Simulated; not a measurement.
A set of 12 reactions (substitution), with CCSD(T)/CBS values in kJ/mol:

```json
{"reaction": "`NC(N)(F)F` + NH₃ → `NC(N)(N)F` + H–F", "ΔE": "11.0"}
{"reaction": "`CCSc1ccccc1` + `C[Si]O` → `CO[Si]C` + `CSc1ccccc1`", "ΔE": "58.6"}
{"reaction": "`[CH3][Ge]([CH3])([CH3])[C]#N` + `BN[SiH2]C` → `BN(C)[SiH2]C` + `[CH3][GeH]([CH3])[C]#N`", "ΔE": "72.3"}
{"reaction": "`B[CH2][GeH2][NH2]` + HI → `BCI` + `[NH2][GeH3]`", "ΔE": "26.9"}
{"reaction": "`C#Cc1ccccc1` + `CC(O)O` → `C#COC(C)O` + `c1ccccc1`", "ΔE": "89.0"}
{"reaction": "`NC(N)(F)F` + `N[SiH3]` → `NC(F)(F)N[SiH3]` + NH₃", "ΔE": "-4.2"}
{"reaction": "`C[CH]([SiH3])[GeH3]` + H–F → `F[CH]([SiH3])[GeH3]` + CH₄", "ΔE": "73.9"}
{"reaction": "`C=COB(O)O` + `O[SiH2][SeH]` → `C=C[Se][SiH2]O` + `OB(O)O`", "ΔE": "-31.3"}
{"reaction": "`C[Si](C)(N)S` + `CC(=N)S` → `C/N=C(\\C)S` + `C[SiH](N)S`", "ΔE": "80.6"}
{"reaction": "`OCC#CS` + CH₃NH₂ → `CNCC#CS` + H₂O", "ΔE": "-31.5"}
{"reaction": "`O[C@@H]1S[Si@@H]1O` + H–F → `O[Si@H]1S[C@H]1F` + H₂O", "ΔE": "12.2"}
{"reaction": "`C=C=C(N)F` + `N[SiH3]` → `C=C=C(F)N[SiH3]` + NH₃", "ΔE": "-10.1"}
```

Computed with an electronic-structure code on PBE0-D4/def2-TZVP structures; ΔE is electronic, products minus reactants. CCSD(T)/CBS is the MP2 limit (def2-TZVPP, def2-QZVPP) plus CCSD(T) − MP2 in def2-TZVPP, frozen cores. This one scheme is used for every species. Functionals use def2-TZVPP. B3LYP here is the variant with VWN-RPA as its local correlation; programs differ in this. Elements past krypton have def2 core potentials. For Ge, I, Se outer-core shells are correlated without core-valence functions, which leaves a few kJ/mol of doubt a bond. Scalar relativity is left out up to krypton. One conformer a species, not always the lowest. Close contacts that the SMILES don't draw, and that count in the energies: I···B 2.50 Å in `BCI`.

(1) Give the mean, mean absolute and largest difference (level minus CCSD(T)/CBS, kJ/mol) for: ωB97M-V, B2PLYP, PBE, r2SCAN, PBE0, B3LYP, SCS-MP2/def2-TZVPP, CCSD/def2-TZVPP, CCSD(T)/def2-TZVPP, HF/def2-QZVPP, MP2/def2-QZVPP, SCS-MP2/def2-QZVPP, HF/CBS(def2), MP2/CBS(def2). (Estimate.)

The largest T1 diagnostic in the set is 0.014, for `CO[Si]C` (customary mark 0.02).

CCSD(T)/CBS is a level of theory with its own doubt, and the functionals carry their triple-zeta basis error, so these figures describe this set and don't rank the functionals.

Answers

(1) The calculation gave: 
```csv
level,mean,mean absolute,largest
ωB97M-V,0.2,6.0,-15.2
B2PLYP,-0.1,6.6,-18.8
PBE,-1.3,9.3,-25.3
r2SCAN,0.3,7.6,-22.0
PBE0,0.5,7.0,-15.3
B3LYP,-0.7,11.6,-33.2
SCS-MP2/def2-TZVPP,0.4,2.1,-4.5
CCSD/def2-TZVPP,1.2,3.5,8.8
CCSD(T)/def2-TZVPP,0.5,1.9,5.0
HF/def2-QZVPP,1.7,13.5,-27.3
MP2/def2-QZVPP,1.1,4.6,12.4
SCS-MP2/def2-QZVPP,0.1,1.5,3.6
HF/CBS(def2),1.7,13.5,-27.3
MP2/CBS(def2),1.0,5.4,13.8
```

Wall times of runs on species here (2 to 19 atoms): PBE0-D4/def2-TZVPP single point (41 runs), 0.15 to 12 s each on 2 to 4 threads, plus one NVIDIA H100 GPU for 4 of the runs; B97M-V/def2-TZVPP single point (29 runs), 0.45 to 22 s each on 2 to 4 threads, plus one NVIDIA H100 GPU for 2 of the runs; PBE0-D4/def2-TZVP relaxation (41 runs), 0.76 s to 2.1 min each on 2 to 4 threads, plus one NVIDIA H100 GPU for 5 of the runs; PBE0-D4/def2-TZVP vibrational analysis (27 runs), 0.8 s to 6.3 min each on 2 to 4 threads, plus one NVIDIA H100 GPU for 2 of the runs. They ran on various AMD EPYC, Arm Neoverse and Intel Xeon processors (where recorded). Some hosts and some GPUs were shared, so the times are rough. The program was a development build.
